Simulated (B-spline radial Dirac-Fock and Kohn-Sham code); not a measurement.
# Energy-loss ionisation edge O6 of Og

System: the Og atom in the configuration [Rn] 5f14 6d10 7s2 7p6 (predicted ground configuration). Method: the first Born approximation with generalised oscillator strengths from a Dirac-Hartree-Slater potential (longitudinal and transverse terms; continuum final states only, so no white lines or fine structure). Computed with a radial B-spline solver. The edge is taken at 172.1 eV (orbital energy of the model).

Input of the calculation (task.json; shells as n, l, electrons):

```json
{"items": [{
  "Z": 118,
  "q": 0,
  "cfg": [[1, 0, 2], [2, 0, 2], [2, 1, 6], [3, 0, 2], [3, 1, 6], [3, 2, 10], [4, 0, 2], [4, 1, 6], [4, 2, 10], [4, 3, 14], [5, 0, 2], [5, 1, 6], [5, 2, 10], [5, 3, 14], [6, 0, 2], [6, 1, 6], [6, 2, 10], [7, 0, 2], [7, 1, 6]],
  "A": 295,
  "rrms": 6.1352,
  "do": "eels",
  "beams": [[60, 10], [60, 50], [60, 100], [80, 5], [80, 10], [100, 5], [100, 20], [100, 50], [100, 100], [120, 20], [120, 100], [200, 10], [200, 20], [300, 100]]
}]}
```

Command: `python xray2_run.py task.json out`

Partial cross sections σ(β, Δ) in barn, integrated over a window Δ above the edge and up to the collection semi-angle β, for parallel illumination:

```
E₀ (kV)  β (mrad)  Δ = 25 eV  Δ = 50 eV  Δ = 100 eV  Δ = 200 eV  Δ = 300 eV
     60        10       2620     104000      135000      140000      141000
     60        50          ?          ?           ?           ?           ?
     60       100       6410     173000      233000      251000      258000
     80         5       1550      63800       82100       85000       85400
     80        10       2410      94800      123000      128000      129000
    100         5       1490      61900       79800       82700       83200
    100        20       3320     110000      145000      153000      155000
    100        50       4350     123000      165000      177000      181000
    100       100       4450     124000      166000      179000      184000
    120        20       3100     101000      134000      141000      143000
    120       100       3950     111000      149000      160000      165000
    200        10       1910      70600       92500       96700       97600
    200        20       2600      81300      108000      114000      116000
    300       100       2430      71600       95900      103000      105000
```

Q: Give the row for 60 kV and 50 mrad.

A: 6060 b for 25 eV, 170000 b for 50 eV, 227000 b for 100 eV, 242000 b for 200 eV, 248000 b for 300 eV.
